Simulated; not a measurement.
The numbers below are computed, except where a source is named.
Correlation energies from several functionals, in hartree. Species: Cn [Rn] 5f14 6d10 7s2; Cs4+ [Kr] 4d10 5s2 5p3; Hf4+ [Xe] 4f14; Gd3+ [Xe] 4f7. Level of theory: non-relativistic Kohn-Sham, exchange-only PBE, spin-polarised, spherical densities, point nucleus (a radial shooting solver on a logarithmic mesh with Libxc functionals). Every spin shell is full or empty, so the densities are truly spherical. Functionals are evaluated on that one density, not self-consistently.

| functional | Cn | Cs4+ | Hf4+ | Gd3+ |
|---|---|---|---|---|
| PW92 | -12.201 | -5.0564 | -7.1709 | -6.1704 |
| VWN5 | -12.248 | -5.0787 | -7.2010 | -6.1969 |
| Wigner | -6.0855 | -2.6844 | -3.7058 | -3.2262 |
| Chachiyo | -12.082 | -4.9917 | -7.0920 | -6.0884 |
| PBE | -7.4168 | -2.8075 | -4.1570 | -3.5175 |
| PBEsol | -8.2388 | -3.1768 | -4.6632 | -3.9602 |
| LYP | -6.2556 | -2.6438 | -3.7318 | -3.2243 |
| PW91 | -7.9212 | -3.0411 | -4.4718 | -3.7934 |
| AM05 | -11.578 | -4.7209 | -6.7437 | -5.7834 |
| OP (B88) | -6.1719 | -2.5657 | -3.6650 | -3.1508 |
| TPSS | -7.4120 | -2.8081 | -4.1568 | -3.5187 |
| SCAN | -7.4727 | -2.8053 | -4.2035 | -3.5438 |
| B95 | -9.2825 | -3.4698 | -5.1855 | -4.3596 |
| Tao-Mo | -7.2883 | -2.7166 | -4.0609 | -3.4229 |

Time and hardware: 4 timed runs behind this needed 0.3 to 0.53 s of wall time each, on one thread (processor not recorded).
